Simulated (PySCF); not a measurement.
# ²⁹Si shieldings along a series

GIAO PBE0/pcSseg-1 on PBE0-D3(BJ)/def2-SVP geometries (PySCF 2.14, gas phase, non-relativistic):

| SMILES | IAO charge (e) of Si | σ(Si) (ppm) |
| --- | --- | --- |
| C[SiH2]B(F)F | 0.549 | 432.2 |
| FB(F)[SiH3] | 0.362 | 467.4 |
| N[SiH2]B(F)F | 0.685 | 418.1 |
| CN(C)[SiH2]B(F)F | 0.666 | 405.7 |
| CB(C)[SiH2]B(F)F | 0.330 | 458.9 |

Task: Fit σ(Si) as a line in the IAO charge of Si. How well does it hold?

Result: σ = 515.3 − 152.1 x, with x in e; correlation -0.96, rms deviation 6.4 ppm, largest 8.3 ppm at `CN(C)[SiH2]B(F)F`. A charge says how many electrons sit at the atom, not how easily they circulate, so such a line holds only within like compounds.

Task: A further member, `FB(F)[SiH2]S`, has x = 0.477. What does the line predict, and what does the calculation give?

Result: The line gives 442.7 ppm; the calculation 415.9 ppm, a difference of -26.8 ppm, outside the usual scatter of the fit.

Time and hardware: 6 timed runs behind this (PBE0/pcSseg-1 NMR shielding; inputs of 7 to 15 atoms) took 6.1 to 45 s of wall time each (median 19 s), on one thread of various Arm Neoverse and Intel Xeon processors. The hosts were shared with other jobs, which can slow a run.
